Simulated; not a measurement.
Abridged output of a molecular run:

```
Functional definition: HF
1338 factors; integrals over basis functions are off by at most 6.3e-4 eV
mean field evaluation 1: about -76488.2722 eV, gradient 5.3e1 eV
mean field evaluation 2: about -76489.1820 eV, gradient 5.4e1 eV
mean field evaluation 4: about -76496.7065 eV, gradient 4.6e0 eV
mean field evaluation 8: about -76496.8273 eV, gradient 5.7e-1 eV
mean field -76496.82829321 eV, -2811.2065883631 hartree, gradient 5.1e-6 eV, S^2 0.000000; 0 other end points of the search recorded, 0 dependent functions left out
20 core orbitals not correlated: weight in the atoms' cores, before any rotation towards them, 1.000 or more for the frozen orbitals, at most 0.000 for the correlated occupied ones
reference -76496.82829321 eV, -2811.2065883631 hartree; 24, 24 occupied and 90, 90 virtual orbitals, 1338 factors
second order -31.87378106 eV of doubles, -0.00000000 eV of singles
cycle   1  -30.84020238 eV  change     1.0e0 eV  update   1.6e-1
cycle   2  -31.93466627 eV  change    -1.1e0 eV  update   4.7e-2
cycle   3  -32.15081203 eV  change   -2.2e-1 eV  update   2.2e-2
cycle   4  -32.16182128 eV  change   -1.1e-2 eV  update   6.6e-3
cycle   5  -32.17558716 eV  change   -1.4e-2 eV  update   2.8e-3
cycle   6  -32.17675032 eV  change   -1.2e-3 eV  update   5.7e-4
cycle   7  -32.17679673 eV  change   -4.6e-5 eV  update   2.1e-4
cycle   8  -32.17694702 eV  change   -1.5e-4 eV  update   5.5e-5
cycle   9  -32.17696657 eV  change   -2.0e-5 eV  update   2.1e-5
perturbative correction -1.33740629 eV, -0.0491487746 hartree
Total energy: -76530.34266607 eV, -2812.4382188488 hartree
```

Its atoms:

Cartesian coordinates in Å:
```
N -2.584 -1.346 -0.437
C -1.630 -0.715 -0.315
Ge -0.063 0.342 -0.119
Cl -0.426 2.298 -0.801
C 1.342 -0.446 -1.125
N 2.194 -0.914 -1.740
C 0.433 0.375 1.714
N 0.733 0.406 2.824
```

Task: Which basis set was used?
A. cc-pV(Q+d)Z
B. def2-SVP
C. def2-QZVPP
D. def2-SVPD

Result: B. It gives 134 functions.

Task: Write the keys of the input that set method, charge and spin (a neutral closed shell needs none for the last two).

Result: 
```yaml
correlation: {method: ccsd_t}
```

Wall time of a run on this molecule (8 atoms): CCSD(T)/def2-SVP single point, 24 s. It ran on 4 threads of Arm Neoverse V2. The host was shared, so the time is rough. The program was a development build.
